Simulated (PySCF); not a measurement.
One change at a time: excitation energies

Method: TDDFT PBE0/def2-SVPD, vertical, gas phase, core orbitals frozen in the response in PySCF. Geometries: GFN2-xTB; one conformer of each isolated species. Triplets are in the Tamm–Dancoff approximation. 'Strongest' means the level of largest summed f among the lowest 8 singlets; it needn't be the same kind of state in each.

Parent: `CSc1ccpcn1`, with lowest singlet excitation energy 4.05 eV, HOMO energy -6.40 eV, LUMO energy -1.71 eV, energy of the strongest computed level 4.26 eV, mean static polarisability 116.5 au, HOMO–LUMO gap 4.68 eV. Its spectrum: 306 nm (f 0.004); 304 nm (f 0.035); 291 nm (f 0.344); 291 nm (f 0.001); 228 nm (f 0.000).

Problem. Give the shifts from the parent for: H replaced by Cl (`CSc1ccpc(Cl)n1`); SCH3 replaced by Cl (`Clc1ccpcn1`); SCH3 replaced by CF3 (`FC(F)(F)c1ccpcn1`); SCH3 replaced by CN (`N#Cc1ccpcn1`).

Solution. 

```tsv
change	SMILES	Δ S1 (eV)	Δ HOMO (eV)	Δ LUMO (eV)	Δ strongest (eV)	Δ α (au)	Δ gap (eV)
H replaced by Cl	CSc1ccpc(Cl)n1	-0.04	-0.15	-0.32	-0.13	+15.9	-0.17
SCH3 replaced by Cl	Clc1ccpcn1	-0.09	-1.08	-0.43	+0.72	-24.7	+0.64
SCH3 replaced by CF3	FC(F)(F)c1ccpcn1	-0.40	-1.35	-0.85	+2.67	-27.0	+0.50
SCH3 replaced by CN	N#Cc1ccpcn1	-0.62	-1.48	-1.24	+0.42	-22.4	+0.24
```

S1 falls most with SCH3 replaced by CN (-0.62 eV); all changes lower it. S1 is simply the lowest singlet of each species and needn't be the same kind of state throughout. Over these 4 changes the shifts of S1 and of the HOMO–LUMO gap correlate with r = -0.17.

Lowest levels of each derivative:
- `CSc1ccpc(Cl)n1`: 4.01 eV (f 0.102); 4.13 eV (f 0.261); 4.31 eV (f 0.005)
- `Clc1ccpcn1`: 3.96 eV (f 0.005); 4.27 eV (f 0.000); 4.68 eV (f 0.084)
- `FC(F)(F)c1ccpcn1`: 3.65 eV (f 0.004); 4.23 eV (f 0.001); 4.93 eV (f 0.077)
- `N#Cc1ccpcn1`: 3.44 eV (f 0.003); 4.23 eV (f 0.001); 4.67 eV (f 0.239)

Cost: 5 timed runs behind this (TDDFT PBE0/def2-SVPD; inputs of 10 to 14 atoms) took 16 to 92 s of wall time each (median 57 s), on one thread of Arm Neoverse V1 or Arm Neoverse V2 (where recorded). Some hosts were shared with other jobs.
